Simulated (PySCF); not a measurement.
2-bromo-1,1,1,2-tetrafluoroethane, C₂HBrF₄.
Cartesian coordinates in Å at the PBE0-D3(BJ)/def2-SVP level; atoms count from 1:
```
atom  x, y, z in Å
F1     1.1641    0.3469   -1.2699
C2     0.7466   -0.1022   -0.0769
Br3    1.0217   -2.0043    0.0661
C4    -0.7323    0.2539    0.0863
F5    -1.4847   -0.3151   -0.8417
F6    -1.1641   -0.1183    1.2847
F7    -0.8657    1.5745   -0.0166
H8     1.3215    0.3705    0.7331
```

Theory: core-valence-separated Tamm–Dancoff BHandHLYP/aug-pcX-1 (pcseg-1 on H, def2-SVPD on Br) in PySCF, non-relativistic, gas phase, PBE0-D3(BJ)/def2-SVP geometry. The energies are unshifted.

**Question.** What does the F 1s absorption edge look like?

**Answer.** 
```json
{"E (eV)": "685.80", "f": "0.0346", "core hole on": "F1", "main final orbital": "spread"}
{"E (eV)": "686.57", "f": "0.0064", "core hole on": "F1", "main final orbital": "LUMO (74 %)"}
{"E (eV)": "686.71", "f": "0.0258", "core hole on": "F7", "main final orbital": "LUMO (52 %)"}
{"E (eV)": "687.29", "f": "0.0290", "core hole on": "F5", "main final orbital": "spread"}
{"E (eV)": "687.43", "f": "0.0317", "core hole on": "F6", "main final orbital": "spread"}
{"E (eV)": "687.78", "f": "0.0011", "core hole on": "F6", "main final orbital": "LUMO (84 %)"}
{"E (eV)": "687.85", "f": "0.0011", "core hole on": "F5", "main final orbital": "LUMO (79 %)"}
{"E (eV)": "687.99", "f": "0.0064", "core hole on": "F1", "main final orbital": "LUMO+1 (78 %)"}
{"E (eV)": "688.26", "f": "0.0060", "core hole on": "F7", "main final orbital": "LUMO+1 (42 %)"}
{"E (eV)": "688.49", "f": "0.0083", "core hole on": "F6", "main final orbital": "LUMO+1 (51 %)"}
{"E (eV)": "688.66", "f": "0.0103", "core hole on": "F5", "main final orbital": "LUMO+2 (55 %)"}
{"E (eV)": "688.70", "f": "0.0102", "core hole on": "F7", "main final orbital": "LUMO+3 (37 %)"}
{"E (eV)": "688.88", "f": "0.0074", "core hole on": "F7", "main final orbital": "LUMO+2 (43 %)"}
{"E (eV)": "688.95", "f": "0.0041", "core hole on": "F1", "main final orbital": "LUMO+4 (39 %)"}
{"E (eV)": "689.13", "f": "0.0086", "core hole on": "F5", "main final orbital": "LUMO+3 (64 %)"}
{"E (eV)": "689.16", "f": "0.0027", "core hole on": "F1", "main final orbital": "LUMO+2 (32 %)"}
{"E (eV)": "689.16", "f": "0.0054", "core hole on": "F6", "main final orbital": "LUMO+2 (37 %)"}
{"E (eV)": "689.39", "f": "0.0053", "core hole on": "F1", "main final orbital": "spread"}
{"E (eV)": "689.40", "f": "0.0105", "core hole on": "F6", "main final orbital": "spread"}
```

The first line with a tenth or more of the strongest one's intensity is at 685.80 eV (f = 0.035), with the hole on F1 (alkyl fluorine). It is also the strongest listed.

**Question.** List the carbon K-edge absorption lines.

**Answer.** 
```csv
E (eV),f,core hole on,main final orbital
286.54,0.0696,C2,LUMO (75 %)
288.81,0.0581,C2,spread
290.00,0.0333,C2,LUMO+1 (36 %)
291.81,0.0611,C4,LUMO (43 %)
291.90,0.0118,C2,LUMO+4 (37 %)
292.25,0.0073,C2,LUMO+2 (70 %)
292.31,0.0812,C4,spread
292.52,0.0102,C2,spread
292.60,0.0073,C2,LUMO+3 (37 %)
292.90,0.0012,C2,LUMO+5 (33 %)
293.42,0.0022,C2,LUMO+6 (39 %)
```

The first line with a tenth or more of the strongest one's intensity is at 286.54 eV (f = 0.070), with the hole on C2 (sp3 C–F carbon). The strongest listed is at 292.31 eV (f = 0.081; C4).

Roots within 0.03 eV whose holes lie on the same, on equivalent or on shared atoms are summed into one line, and the highest roots are left out, as the search may have cut off their partners. Final orbitals are the ground state's empty Kohn–Sham orbitals.

**Question.** What are the wavelength and the wavenumber of the 689.39 eV line?

**Answer.** λ = 12398.42 eV Å/689.39 eV = 17.985 Å; 5.5603 × 10⁶ cm⁻¹.

The list ends where the root search ended, not at a threshold. Relativistic effects, spin–orbit coupling among them, are left out although an element past zinc is present.

Time and hardware: the PySCF run behind this (8 atoms in its input) took 34 s (wall time) on one thread (processor not recorded).
